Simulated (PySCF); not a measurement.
In(F)(Cl)2(OH2) (Cl2FH2InO), SMILES O.[F][In]([Cl])[Cl] (of its parts, which are bonded in the computed structure), neutral, multiplicity 1.

Geometry optimised at PBE0-D3(BJ)/def2-SVP. The structure was generated by enumeration; whether it is a known compound was not checked. The def2 effective core potentials stand for the cores of In; spin–orbit coupling is left out.

Method: TDA-PBE/def2-SVPD run with PySCF.

Vertical excitations. 

| state | energy (eV) | λ (nm) | f | main pairs |
|---|---|---|---|---|
| S1 | 4.55 | 273 | 0.010 | HOMO→LUMO 94 % |
| S2 | 4.61 | 269 | 0.003 | HOMO−1→LUMO 95 % |
| S3 | 4.70 | 264 | 0.030 | HOMO−2→LUMO 96 % |
| S4 | 4.81 | 258 | 0.024 | HOMO−3→LUMO 98 % |
| S5 | 5.42 | 229 | 0.047 | HOMO−4→LUMO 78 % |
| S6 | 5.53 | 224 | 0.032 | HOMO−5→LUMO 86 % |
| S7 | 6.32 | 196 | 0.042 | HOMO−6→LUMO 41 %, HOMO−1→LUMO+1 38 %, HOMO→LUMO+1 15 % |
| S8 | 6.35 | 195 | 0.003 | HOMO→LUMO+1 84 % |
| S9 | 6.47 | 192 | 0.006 | HOMO−2→LUMO+1 93 % |
| S10 | 6.58 | 188 | 0.019 | HOMO−3→LUMO+1 55 %, HOMO−7→LUMO 35 % |
| T1 | 4.21 | 294 | 0 | HOMO→LUMO 99 % |
| T2 | 4.30 | 288 | 0 | HOMO−1→LUMO 99 % |
| T3 | 4.33 | 286 | 0 | HOMO−2→LUMO 99 % |
| T4 | 4.47 | 277 | 0 | HOMO−3→LUMO 99 % |
Triplets are in the Tamm–Dancoff approximation.
